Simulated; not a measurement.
## Energy profile

The step: CH₆OSi ([CH3][O][SiH3]) + AsH₃ → SiAsH₅ ([SiH3][AsH2]) + CH₄O ([CH3][OH]); bonds formed: Si1–As8, O2–H7; bonds broken: Si1–O2, H7–As8 (atoms numbered as in the saddle structure below).

Si1  (0.235, 0.150, 1.420)
O2  (0.606, -0.231, -0.311)
C3  (0.465, -1.534, -0.910)
H4  (1.019, 1.236, 2.040)
H5  (-1.158, -0.029, 1.889)
H6  (0.926, -1.113, 1.850)
H7  (0.021, 0.575, -0.679)
As8  (-1.036, 2.248, -0.024)
H9  (-0.591, -1.749, -1.079)
H10  (1.011, -1.532, -1.850)
H11  (0.894, -2.261, -0.225)
H12  (-0.285, 2.705, -1.273)
H13  (-2.107, 1.536, -0.849)
(Å)

Electronic energies by CCSD(T) at an estimated basis limit (MP2 extrapolated from triple and quadruple zeta, plus CCSD(T) − MP2 in triple zeta), on PBE0-D4/def2-TZVP structures; CH$_{9}$AsOSi, closed shell; no counterpoise correction. Computed with an electronic-structure code (basis: def2-TZVPP and def2-QZVPP); correlated methods freeze the cores. Filled d shells of the heavier atoms are correlated. The def2 sets are not built for correlating such inner shells, so the correlated values are less sure here. Extrapolation: Hartree–Fock as exp(−7.88 √X), correlation as X^−2.97.

Problem. Give the profile in kcal/mol, counted from the separated reactants. (An estimate is asked for; the value comes from the calculation.)

Solution. By the calculation:
```
                                                                                                                                                        point  kcal/mol
                   separated: CH$_{6}$OSi (linked as [CH3][O][SiH3]; Si1, O2, C3, H4, H5, H6, H9, H10, H11; singlet) + AsH$_{3}$ (H7, As8, H12, H13; singlet)      0.00
                                                                                                                                              start structure     -1.76
                                                                                                                                                       saddle     41.00
                                                                                                                                                end structure     11.34
separated: SiAsH$_{5}$ (linked as [SiH3][AsH2]; Si1, H4, H5, H6, As8, H12, H13; singlet) + CH$_{4}$O (linked as [CH3][OH]; O2, C3, H7, H9, H10, H11; singlet)     13.42
```

T1 diagnostic: at most 0.013.

For scale, one of the runs: CCSD(T)/def2-TZVPP, 278 basis functions, launched by `dft run in.yaml --threads 8 --pin off --events-out ev --progress --plain --max-ram 19148MiB`. Time: 3.2 min of wall clock on 8 CPU threads of an Arm Neoverse V2; the host was shared. Peak host memory: 7.8 GiB.
